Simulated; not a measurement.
Sr II, 37 electrons, occupied as [Kr] 5s1 (the NIST ground configuration).

Method: Dirac Kohn-Sham, Wu-Cohen GGA, spin-unpolarised, spherical densities, finite nucleus; Fermi nuclear charge, rms radius 4.224 fm; computed with a radial shooting solver on a logarithmic mesh with Libxc functionals.

Energy parts (Ry):
total: -6357.95913
kinetic: 6549.09801
electron-nucleus: -15327.13529
Hartree: 2628.78166
exchange-correlation: -208.70350

Orbitals (lengths in bohr, moments of r in powers of bohr; <r^-3> diverges for s and p1/2):
| orbital | occ. | eigenvalue (Ry) | <r^-3> | <r> | small-component weight |
|---|---|---|---|---|---|
| 1s1/2 | 2 | -1171.132 | - | 0.03917 | 1.91e-02 |
| 2s1/2 | 2 | -158.9573 | - | 0.1722 | 3.83e-03 |
| 2p1/2 | 2 | -144.7472 | - | 0.1475 | 3.83e-03 |
| 2p3/2 | 4 | -139.7185 | 1713 | 0.1517 | 3.73e-03 |
| 3s1/2 | 2 | -24.96935 | - | 0.4922 | 9.67e-04 |
| 3p1/2 | 2 | -19.80654 | - | 0.4915 | 9.15e-04 |
| 3p3/2 | 4 | -19.03522 | 265.5 | 0.5020 | 8.87e-04 |
| 3d3/2 | 4 | -9.95911 | 36.25 | 0.4963 | 7.71e-04 |
| 3d5/2 | 6 | -9.82453 | 34.86 | 0.5000 | 7.63e-04 |
| 4s1/2 | 2 | -3.47228 | - | 1.355 | 1.83e-04 |
| 4p1/2 | 2 | -2.19950 | - | 1.538 | 1.44e-04 |
| 4p3/2 | 4 | -2.11298 | 29.86 | 1.571 | 1.39e-04 |
| 5s1/2 | 1 | -0.60919 | - | 3.891 | 2.60e-05 |
| 4d3/2 | 0 | -0.50009 | 1.386 | 2.771 | 4.92e-05 |
| 4d5/2 | 0 | -0.49517 | 1.324 | 2.794 | 4.84e-05 |
| 5p1/2 | 0 | -0.39888 | - | 4.831 | 1.73e-05 |
| 5p3/2 | 0 | -0.39089 | 2.781 | 4.908 | 1.69e-05 |

The highest occupied level is 5s1/2 at -8.288 eV. Summed over all electrons, <r^2> = 43.63 bohr^2, which gives a Langevin (diamagnetic) susceptibility term of -34.6 x 10^-6 cm^3/mol.

The run behind this took 0.16 s (wall time) on one thread of Arm Neoverse N1. The host was shared with other jobs.
